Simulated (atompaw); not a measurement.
aluminium: PAW (atompaw) pseudisation with LDA (PW92), non-relativistic reference atom.

atompaw 4.2.0.5 input, output lines left out:

```
Al 13
LDA-PW loggrid 1500 logderivrange -3 5 201
3 3 0 0 0 0
3 0 1
3 1 2
0 0 0
c
c
v
c
v
2
2.00 1.70 1.90 1.10
y
0.35
n
y
5.05
n
y
0.05
y
0.9
n
custom rrkj vanderbiltortho sinc
3 0 troulliermartins
2.00
2.00
0.85
2.00
2.00
2.00
```

All-electron outer shells of the reference configuration (LDA (PW92), non-relativistic, ld1.x):

| shell | level (eV) | outermost node (bohr) | outermost maximum (bohr) |
| --- | --- | --- | --- |
| 2p | -71.52 | – | 0.43 |
| 3s | -8.63 | 0.80 | 2.03 |
| 3p | -3.41 | 0.81 | 2.55 |

Problem. Is a potential produced?

Solution. No. atompaw 4.2.0.5 stopped with "atompaw: The overlap operator has at least one negative eigenvalue!": the overlap operator built from these waves and projectors is not positive definite.

The atompaw run behind this lasted 0.23 s of wall time on one thread (processor not recorded).
